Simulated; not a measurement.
Polarisabilities and homonuclear dispersion coefficients (atomic units). Code: a radial shooting solver on a logarithmic mesh with Libxc functionals. Model: scalar-relativistic Kohn-Sham, exchange-only LDA, spin-polarised, spherical densities, finite nucleus; open shells are filled with parallel spins first (spin-orbit coupling, left out, can overturn this in heavy ions); Fermi nuclear charge, rms radius of each element as measured or else 0.836 A^(1/3) + 0.57 fm. Response by self-consistent Sternheimer equations with the Hartree and adiabatic exchange-only LDA kernel, the relativistic mass of each level held fixed and spin-orbit coupling left out. For heavy and open-shell atoms this level of theory can miss by tens of per cent. "Uncoupled" leaves out the induced potential. Quadrupole and octupole values are given only where no p, d or f shell is open.

| species | configuration | alpha1 (bohr^3) | alpha1, uncoupled | C6 | recommended alpha1 |
|---|---|---|---|---|---|
| Ru | [Kr] 4d7 5s1 | 61.60 | 108.2 | 590.3 | 72 +/- 10 |
| V2+ | [Ar] 3d3 | 5.491 | 6.720 | 16.57 | - |
| Md | [Rn] 5f13 7s2 | 116.9 | 211.7 | 1618 | 109 +/- 20 |
| Os | [Xe] 4f14 5d6 6s2 | 58.12 | 118.7 | 656.3 | 57 +/- 3 |

Recommended values: Schwerdtfeger and Nagle, table of static dipole polarisabilities (2023 update), measured or computed.

Cost: 4 timed runs behind this took 1.3 to 5 s of wall time each, on one thread (processor not recorded).
